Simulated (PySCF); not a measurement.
BCl3H2O, neutral, multiplicity 1. Atoms are numbered in the order given.

```xyz
7

B     -0.0607    -0.0364     0.0000
Cl     0.4163     0.8293     1.5293
Cl     0.2243    -1.8040     0.0000
Cl     0.4163     0.8293    -1.5293
O     -1.7235     0.1592     0.0000
H     -1.9372     0.6905    -0.7875
H     -1.9372     0.6905     0.7875
```
Charge 0, spin multiplicity 1.

Coordinates come from a ωB97X-D3(BJ)/def2-SVP optimisation. The structure was generated by enumeration; whether it is a known compound was not checked.

These are PBE/def2-TZVP run with PySCF values and carry that method's errors.

ESP charges are fitted to the potential on shells at 1.4 to 2.0 van der Waals radii. Atomic charges (e):

```csv
atom,IAO,meta-Löwdin,ESP fit,Löwdin,Mulliken
B1,[?],0.08,0.04,-2.01,0.10
Cl2,[?],-0.16,-0.15,0.45,-0.18
Cl3,[?],-0.12,-0.09,0.51,-0.15
Cl4,[?],-0.16,-0.15,0.45,-0.18
O5,[?],-0.41,-0.45,0.18,-0.30
H6,[?],0.38,0.40,0.21,0.35
H7,[?],0.38,0.40,0.21,0.35
```

### Question
What belongs in the gaps? (Estimate from the structure and the level; the computed values follow.)

### Answer

- B1, IAO: 0.09
- Cl2, IAO: -0.16
- Cl3, IAO: -0.12
- Cl4, IAO: -0.16
- O5, IAO: -0.46
- H6, IAO: 0.40
- H7, IAO: 0.40

Computed Mayer and Wiberg (Löwdin basis) orders of the bonds:
```csv
bond,Mayer,Wiberg
B1–Cl2,1.18,1.97
B1–Cl3,1.28,2.09
B1–Cl4,1.18,1.97
B1–O5,0.62,1.05
O5–H6,0.83,0.95
O5–H7,0.83,0.95
```
